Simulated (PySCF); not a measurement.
Work out the structure from these simulated measurements.

Elements present: C, H, N and Si. Monoisotopic mass: 164.0078 u.

* NMR, other nuclei: isotropic shieldings of nuclei other than C and H, by class: 216 (1 N), 235 (1 N), 354 (1 Si), 397 (1 Si), 407 (1 Si), 410 (1 Si) ppm [GIAO PBE0/pcSseg-1]
* Rotational structure: rotational constants A, B, C: 1.278, 1.040, 0.707 GHz [GFN2-xTB]
* 13C NMR: chemical shifts (computed TMS as zero) by class: 34.0 (1 C) ppm [GIAO PBE0/pcSseg-1]
* 1H NMR: chemical shifts (computed TMS as zero) by class: 5.79 (1 H), 4.80 (3 H), 4.69 (1 H), 4.64 (1 H), 4.64 (3 H), 3.06 (1 H), 2.93 (1 H), 0.29 (1 H) ppm [GIAO PBE0/pcSseg-1]
* Dipole: 0.92 D [PBE0/pcSseg-1]

Gas-phase values; electronic properties from PySCF, density fitting. Levels stand in brackets. Isolated species at its GFN2-xTB geometry (one conformer only). GFN2-xTB frequencies show an imaginary mode (56i cm⁻¹), so this geometry is no minimum at that level. NMR classes are plain means over equivalent atoms (diastereotopic ones count apart unless rotation or inversion swaps them), as if these changed places fast.

Q: Which formula fits the mass and the elements?

A: CH12N2Si4 (calculated 164.0078). No other formula that holds each of these elements comes within 0.0003 u with a fitting electron parity and a possible valence count.

Q: Propose a structure and show how it fits.

A: Numbering: `[SiH3:1][NH:2][Si@@H:3]1[SiH2:4][CH2:5][N:6]1[SiH3:7]`. Its formula, CH12N2Si4, gives 1 degree of unsaturation: 1 ring and 0 π bonds in the structure found. The one carbon: ring sp3 carbon bound to nitrogen [C5] (34.0 ppm). Hydrogen classes from least to most shielded: 1 H on an SiH silicon, Si3 (5.79 ppm), 3 H on an SiH3 silicon, Si1 (4.80 ppm), 1 H on an SiH2 silicon, Si4 (4.69 ppm), 1 H on an SiH2 silicon, Si4 (4.64 ppm), 3 H on an SiH3 silicon, Si7 (4.64 ppm), 1 H on an sp3 carbon bound to nitrogen, C5 (3.06 ppm), 1 H on an sp3 carbon bound to nitrogen, C5 (2.93 ppm), 1 H on a nitrogen bridging silicon atoms, N2 (0.29 ppm). The other shieldings belong to: 216 ppm, nitrogen bridging silicon atoms [N6]; 235 ppm, nitrogen bridging silicon atoms [N2]; 354 ppm, SiH silicon [Si3]; 397 ppm, SiH2 silicon [Si4]; 407 ppm, SiH3 silicon [Si7]; 410 ppm, SiH3 silicon [Si1]. The optimised geometry has point group C1 and is an asymmetric top. Structure: `[SiH3]N[Si@@H]1[SiH2]CN1[SiH3]`. Computed isomers that give other values at the same levels: `C[Si@@]1(N)[SiH2][SiH2][Si@@H]1N` (13C chemical shifts (computed TMS as zero) by class: 0.5 (1 C) ppm); `C[Si@@]1(N)[SiH2][SiH2][Si@H]1N` (13C chemical shifts (computed TMS as zero) by class: -0.3 (1 C) ppm); `[SiH3]N[Si@@H]1C[SiH2]N1[SiH3]` (13C chemical shifts (computed TMS as zero) by class: 3.9 (1 C) ppm). The assignments are read from this structure; whether some other isomer fits the data as well wasn't checked. The mirror image fits equally.

The values belong to the conformer `[SiH3:1][NH:2][Si@@H:3]1[SiH2:4][CH2:5][N:6]1[SiH3:7]`: Si1–N2–Si3–Si4 48°.

Timing: 4 timed runs behind this (PBE0/pcSseg-1 NMR shielding; inputs of 19 atoms) needed 48 s to 1.9 min of wall time each, on one thread of various Arm Neoverse and Intel Xeon processors. The hosts were shared, so the times are rough.
